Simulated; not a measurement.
Correlation energies from several functionals, in hartree. Species: Ne3+ [He] 2s2 2p3; Hg [Hg]; Se+ [Ar] 3d10 4s2 4p3; P [Ne] 3s2 3p3; Li [He] 2s1. Method: non-relativistic Kohn-Sham, exchange-only PBE, spin-polarised, spherical densities, point nucleus; computed with a radial shooting solver on a logarithmic mesh with Libxc functionals. Every spin shell is full or empty, so the densities are truly spherical. Functionals are evaluated on that one density, not self-consistently.

| functional | Ne3+ | Hg | Se+ | P | Li |
|---|---|---|---|---|---|
| PW92 | -0.50989 | -8.3189 | -2.9836 | -1.1114 | -0.15050 |
| Chachiyo | -0.49320 | -8.2273 | -2.9383 | -1.0890 | -0.14735 |
| PBE | -0.19862 | -4.8992 | -1.5841 | -0.52306 | -0.050588 |
| LYP | -0.22688 | -4.3425 | -1.5816 | -0.56668 | -0.053788 |
| P86 | -0.22182 | -5.5071 | -1.8022 | -0.59417 | -0.051923 |
| PW91 | -0.22477 | -5.2542 | -1.7219 | -0.57448 | -0.056729 |
| AM05 | -0.45597 | -7.8375 | -2.7563 | -1.0056 | -0.13138 |
| OP (B88) | -0.22945 | -4.2533 | -1.5206 | -0.54225 | -0.061814 |
| TPSS | -0.20413 | -4.8977 | -1.5872 | -0.52826 | -0.048895 |
| SCAN | -0.20103 | -4.9418 | -1.5924 | -0.52279 | -0.045953 |

Timing: 5 timed runs behind this needed 0.09 to 0.34 s of wall time each (median 0.14 s), on one thread (processor not recorded).
